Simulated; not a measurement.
Values are calculated unless marked as measured or tabulated.
Problem. These are the eigenvalues of the occupied orbitals of an atom or ion with whole-number occupations (eV). Code: a radial shooting solver on a logarithmic mesh with Libxc functionals. Model: non-relativistic Kohn-Sham, LB94 model potential, spin-polarised, spherical densities, point nucleus.

| orbital | eigenvalue |
|---|---|
| 1s down | -125179.4 |
| 1s up | -125168.5 |
| 2s up | -29647.67 |
| 2s down | -29579.92 |
| 2p up | -29256.05 |
| 2p down | -29187.79 |

Which element is it, and in what charge state? The configuration may be excited. Open shells, if any, are filled with parallel spins first.

Solution. Z = 98, californium, charge +90: Cf90+ in [He] 2s2 2p4. The list shows which subshells hold electrons but not how many an open one holds; the 1s level, -4600.3 hartree, gives Z - s = 95.9 by -(Z - s)^2/2, which with screening narrows Z to a few neighbours, and the depths of the outer levels then fix element, charge and occupations together.

Cost: the calculation behind this needed 0.1 s of wall time on one thread (processor not recorded).
